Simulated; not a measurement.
Results of a calculation; reference values are marked as such.
The actinium ion Ac2+, configuration [Rn] 7s1 (the NIST ground configuration).

Level of theory: scalar-relativistic Kohn-Sham, PBE, spin-unpolarised, spherical densities, finite nucleus; Fermi nuclear charge, rms radius 5.6697 fm (a radial shooting solver on a logarithmic mesh with Libxc functionals).

Energy parts (eV):
total: -699083.56
kinetic: 810625.69
electron-nucleus: -1758552.37
Hartree: 260931.41
exchange-correlation: -12088.28

Orbitals (lengths in bohr, moments of r in powers of bohr; r(max) is where P^2 peaks; r(90%) holds 90 % of the orbital's charge):
orbital,occ.,eigenvalue (eV),<1/r>,<r^2>,r(90%),r(max)
1s,2,-107003.8,115.7,0.0002873,0.0264,0.008618
2s,2,-19767.89,27.25,0.004311,0.0939,0.05080
2p,6,-16612.95,23.16,0.003791,0.0909,0.04303
3s,2,-4940.515,10.07,0.02761,0.228,0.1435
3p,6,-4056.418,8.909,0.02926,0.238,0.1455
3d,10,-3247.466,8.297,0.02431,0.223,0.1188
4s,2,-1238.230,4.380,0.1287,0.483,0.3204
4p,6,-948.8915,3.884,0.1492,0.524,0.3409
4d,10,-643.5424,3.507,0.1639,0.559,0.3445
4f,14,-315.0422,3.154,0.1687,0.590,0.3020
5s,2,-276.6521,1.942,0.5702,1.01,0.6741
5p,6,-189.3372,1.679,0.7264,1.15,0.7485
5d,10,-94.3037,1.372,1.048,1.40,0.8566
6s,2,-54.5227,0.8214,2.832,2.26,1.461
6p,6,-33.8343,0.6618,4.224,2.79,1.741
7s,1,-14.6574,0.3415,15.24,5.24,3.400

The highest occupied level is 7s at -14.657 eV. The electron density at the nucleus is 5.31e+06 e/bohr^3 (large components only).

Run time: the run behind this needed 0.22 s (wall time) on one thread (processor not recorded).
